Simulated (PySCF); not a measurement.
# Ionisation energy of Cf⁸²⁺ by level of theory

Cf⁸²⁺ [Ne] 3s2 3p4 (3P) → Cf⁸³⁺ [Ne] 3s2 3p3 (4S), as a difference of total energies. Computed with PySCF 2.14 in an uncontracted even-tempered set (16 s from 30 bohr⁻², ratio 2.5; 13 p from 38 bohr⁻², ratio 2.5; 4 d from 150 bohr⁻², ratio 2.7; 4 f from 230 bohr⁻², ratio 2.7), with the spin-free X2C one-electron Hamiltonian (Gaussian nucleus). Correlated levels: outer shells: 1s2 frozen; virtual orbitals above 40 to 60 times the deepest correlated orbital energy dropped. The calculations carry no spin-orbit coupling.

```csv
method,ionisation energy (eV)
UHF,12047.2
LDA,12048.9
PBE,12051.8
PBE0,12051.1
r2SCAN,12051.2
BP86,12054.0
M06-2X,12052.9
```

Estimate what MP2 (outer shells) gives.

12048.6 eV, closest to LDA among the rows shown.

Estimate what SCS-MP2 (outer shells) gives.

12048.7 eV, closest to LDA among the rows shown.

Spin-orbit coupling is strong in these open shells (close to jj coupling). The scalar numbers leave it out and a first-order estimate fails, so it can dominate the gap to the real levels.

The ground level that NIST lists for one species does not belong to the high-spin term computed here, so part of any gap is the choice of state.

Breit and QED terms and the two-electron picture change are absent.

For comparison: 11650 ± 170 eV (theoretical estimate listed by NIST; NIST Atomic Spectra Database, ionization energies).
